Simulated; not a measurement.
# Abstraction of Cl: SnH2Cl2 + BCl2 → SnH2Cl + BCl3

Species: SnH2Cl2 `[Cl][SnH2][Cl]`, singlet; BCl2 `Cl[B]Cl`, doublet; SnH2Cl `[Cl][SnH2]`, doublet; BCl3 (boron trichloride) `ClB(Cl)Cl`, singlet. A radical takes Cl: the energy is the difference in strength between the Sn–Cl bond broken and the B–Cl bond made.

Shapes, held fixed at every level: PBE0-D4/def2-TZVP. Programs: an electronic-structure code. The zero-point and thermal change to 298 K, harmonic and unscaled (PBE0-D4/def2-TZVP), is -0.3 kJ/mol.

**Question.** Estimate ΔH(298 K) of this reaction.

**Answer.** The highest level, CCSD(T)/def2-TZVPP, gives ΔH(298 K) = -112.4 kJ/mol; the levels span -129.1 to -101.9. The column of differences is taken from that level and isn't an error. No measured value is set beside it here. Open shells run unrestricted. For atoms past krypton def2 sets carry core potentials with scalar relativity. Outer-core shells of Sn are correlated in most correlated rows, in sets that cover them unevenly. Core time is wall time times threads, on shared x86 and Arm servers, and rough.

```json
{"level": "HF/def2-SVP", "kind": "Hartree–Fock", "ΔH(298 K) (kJ/mol)": "-101.9", "less CCSD(T)/def2-TZVPP": "+10.5", "core time (sum over the molecules)": "–"}
{"level": "PBE-D4/def2-TZVPP", "kind": "GGA", "ΔH(298 K) (kJ/mol)": "-119.3", "less CCSD(T)/def2-TZVPP": "-6.9", "core time (sum over the molecules)": "10 s"}
{"level": "PBE0-D4/def2-TZVPP", "kind": "global hybrid", "ΔH(298 K) (kJ/mol)": "-114.5", "less CCSD(T)/def2-TZVPP": "-2.1", "core time (sum over the molecules)": "13 s"}
{"level": "r2SCAN0-D4/def2-TZVPP", "kind": "global hybrid", "ΔH(298 K) (kJ/mol)": "-108.1", "less CCSD(T)/def2-TZVPP": "+4.3", "core time (sum over the molecules)": "25 s"}
{"level": "wB97X-V/def2-TZVPP", "kind": "range-separated hybrid", "ΔH(298 K) (kJ/mol)": "-111.1", "less CCSD(T)/def2-TZVPP": "+1.3", "core time (sum over the molecules)": "34 s"}
{"level": "B2PLYP/def2-TZVPP", "kind": "double hybrid", "ΔH(298 K) (kJ/mol)": "-113.8", "less CCSD(T)/def2-TZVPP": "-1.4", "core time (sum over the molecules)": "21 s"}
{"level": "CCSD(T)/def2-SVP", "kind": "coupled cluster or CI", "ΔH(298 K) (kJ/mol)": "-129.1", "less CCSD(T)/def2-TZVPP": "-16.7", "core time (sum over the molecules)": "7.7 s"}
{"level": "CCSD(T)/def2-TZVPP", "kind": "coupled cluster or CI", "ΔH(298 K) (kJ/mol)": "-112.4", "less CCSD(T)/def2-TZVPP": "0.0", "core time (sum over the molecules)": "55 s"}
```

Cost: 32 timed runs behind this (inputs of 3 to 5 atoms) needed 0.55 to 22 s of wall time each (median 2.5 s), on 2 to 4 threads of Arm Neoverse V1 (where recorded). For example: CCSD(T)/def2-SVP single point (4 runs), 0.55 to 1.4 s each; PBE-D4/def2-TZVPP single point (4 runs), 0.85 to 1.6 s each; PBE0-D4/def2-TZVPP single point (4 runs), 1 to 2.1 s each; wB97X-V/def2-TZVPP single point (4 runs), 2.5 to 6 s each; CCSD(T)/def2-TZVPP single point (4 runs), 6.5 to 11 s each; PBE0-D4/def2-TZVP vibrational analysis (4 runs), 9 to 22 s each. This isn't a like-for-like benchmark. Some hosts were shared with other jobs. The program was a development build.
